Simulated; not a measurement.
Reactions of `CO[SiH](F)Cl`.

Isolated molecules relaxed with PBE0-D4/def2-TZVP; ΔE leaves out vibrations. CBS: MP2 limit from def2 TZ/QZ plus the TZ coupled-cluster correction, frozen cores. This one scheme is used for every species, atoms too. No spin–orbit coupling; open shells (•) take unrestricted orbitals. One conformer a species, not always the lowest.

(1) Order these by ΔE at CCSD(T)/CBS, lowest first. (Best estimate.)
A. `CO[SiH](F)Cl` + SiH₄ → `CO[SiH]([SiH3])Cl` + H–F
B. `CO[SiH](F)Cl` + `S[SiH2]Cl` → `F[SiH](Cl)S[SiH2]Cl` + CH₃OH
C. `CO[SiH](F)Cl` + `[OH]`• → `CO[Si](F)Cl`• + H₂O
D. `CO[SiH](F)Cl` → `F[Si]Cl` + CH₃OH
E. `CO[SiH](F)Cl` → H• + `CO[Si](F)Cl`•
F. `CO[SiH](F)Cl` + CH₃NH₂ → `CN[SiH](F)OC` + HCl
G. `CO[SiH](F)Cl` → `CO[Si]F` + HCl
H. `CO[SiH](F)Cl` + H₂ → `CO[SiH2]Cl` + H–F

Largest T1 diagnostic: 0.014, for `CO[Si]F`.

Results:

(1) C (-98.8 kJ/mol), F (+36.1 kJ/mol), B (+56.9 kJ/mol), H (+134.8 kJ/mol), A (+158.2 kJ/mol), G (+246.4 kJ/mol), D (+268.4 kJ/mol), E (+430.8 kJ/mol).

Wall-clock times of runs on species here: PBE0-D4/def2-TZVP vibrational analysis (16 runs), 0.15 s to 3.2 min each. They ran on 2 to 4 threads of various AMD EPYC, Arm Neoverse and Intel Xeon processors (where recorded), plus one NVIDIA H100 GPU for one of the runs. Some shared hosts and GPUs; development build.
